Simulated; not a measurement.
Values are calculated unless marked as measured or tabulated.
Ra, 88 electrons, occupied as [Hg] 6p5.5 7s2 6d0.5 (fractional occupations, a model configuration). Level of theory: Dirac Kohn-Sham, RPBE, spin-unpolarised, spherical densities, finite nucleus; open shells fill j = l - 1/2 first; Fermi nuclear charge, rms radius 5.7211 fm (a radial shooting solver on a logarithmic mesh with Libxc functionals). Some entries of the table are withheld. Estimate them.

orbital,occ.,eigenvalue (eV),<r^2> (bohr^2)
1s1/2,2,-103904.8,0.0002964
2s1/2,2,-19078.67,0.004399
2p1/2,2,-18382.52,0.003056
2p3/2,4,-15307.76,0.004227
3s1/2,2,-4732.840,0.02844
3p1/2,2,-4413.948,0.02565
3p3/2,4,-3714.052,0.03185
3d3/2,4,-3196.189,0.02404
3d5/2,6,-3051.027,0.02571
4s1/2,2,-1162.009,0.1335
4p1/2,2,-1019.808,(1)
4p3/2,4,-841.6607,(2)
4d3/2,4,(3),(4)
4d5/2,6,(5),(6)
4f5/2,6,-277.3459,0.1749
4f7/2,8,-269.1157,0.1799
5s1/2,2,-242.5393,0.6004
5p1/2,2,-189.6184,0.6632
5p3/2,4,-150.5940,0.8102
5d3/2,4,-73.6040,1.091
5d5/2,6,-68.0544,1.161
6s1/2,2,-35.8869,3.126
6p1/2,2,-21.7918,4.075
6p3/2,3.5,-16.0467,5.231
7s1/2,2,-3.5307,24.20
6d3/2,0.5,-1.8590,(7)
6d5/2,0,-1.5827,(8)
7p1/2,0,-1.4345,43.31
7p3/2,0,-1.0339,56.45

Answer. 
(1) 4p1/2 <r^2> (bohr^2): 0.1340
(2) 4p3/2 <r^2> (bohr^2): 0.1628
(3) 4d3/2 eigenvalue (eV): -611.5759
(4) 4d3/2 <r^2> (bohr^2): 0.1647
(5) 4d5/2 eigenvalue (eV): -578.4747
(6) 4d5/2 <r^2> (bohr^2): 0.1741
(7) 6d3/2 <r^2> (bohr^2): 18.18
(8) 6d5/2 <r^2> (bohr^2): 20.66

Cost: the calculation behind this took 0.24 s of wall time on one thread (processor not recorded).
